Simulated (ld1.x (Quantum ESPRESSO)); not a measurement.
PBE ultrasoft dataset for Dy, non-relativistic all-electron reference.

| Item | Value |
| --- | --- |
| Element | Dy (Z = 66) |
| Generator | ld1.x (Quantum ESPRESSO) 7.5 |
| Type | ultrasoft |
| Functional | PBE |
| Relativity | non-relativistic |
| Frozen core | [Kr] 4d10 |
| Valence charge | 20 |
| Reference configuration | 4f10 5s2 5p6 5d0 6s0 6p0 (charge +2) |
| Partial waves | 5s (bound): rcut 1.80, rcutus 2.00 bohr; 6s (bound, empty): rcut 1.80, rcutus 2.00 bohr; 5p (bound): rcut 2.70, rcutus 2.95 bohr; 6p (bound, empty): rcut 2.70, rcutus 2.95 bohr; 5d (bound, empty): rcut 3.30, rcutus 3.60 bohr; 5d channel at -0.4 Ry: rcut 3.30, rcutus 3.60 bohr; 4f (bound): rcut 0.45, rcutus 0.65 bohr; 4f channel at -0.8 Ry: rcut 0.45, rcutus 0.65 bohr |
| Local potential | all-electron potential smoothed inside 2.85 bohr (lloc = -1) |
| Core correction | none |
| Augmentation charge | PSQ, radius 0.45 bohr |

All-electron outer shells of the reference configuration (PBE, non-relativistic, ld1.x):

```
shell  level (eV)  outermost node (bohr)  outermost maximum (bohr)
   4p     -288.72                   0.29                      0.53
   4d     -168.33                   0.26                      0.53
   5s      -55.49                   0.67                      1.25
   5p      -37.85                   0.70                      1.36
   4f      -20.45                      –                      0.53
   5d      -13.95                   0.76                      1.89
   6s      -13.45                   1.67                      3.23
   6p       -9.85                   1.91                      3.80
```

(1) Does the generator finish with these settings?

Results:

(1) No. ld1.x (Quantum ESPRESSO) 7.5 stopped with "compute_chi: n is too large": near the origin the numerical χ = (ε − T − V_loc)φ did not join its small-r series within 0.05 bohr.

Run time: the run behind this lasted 0.1 s of wall time on one thread (processor not recorded).
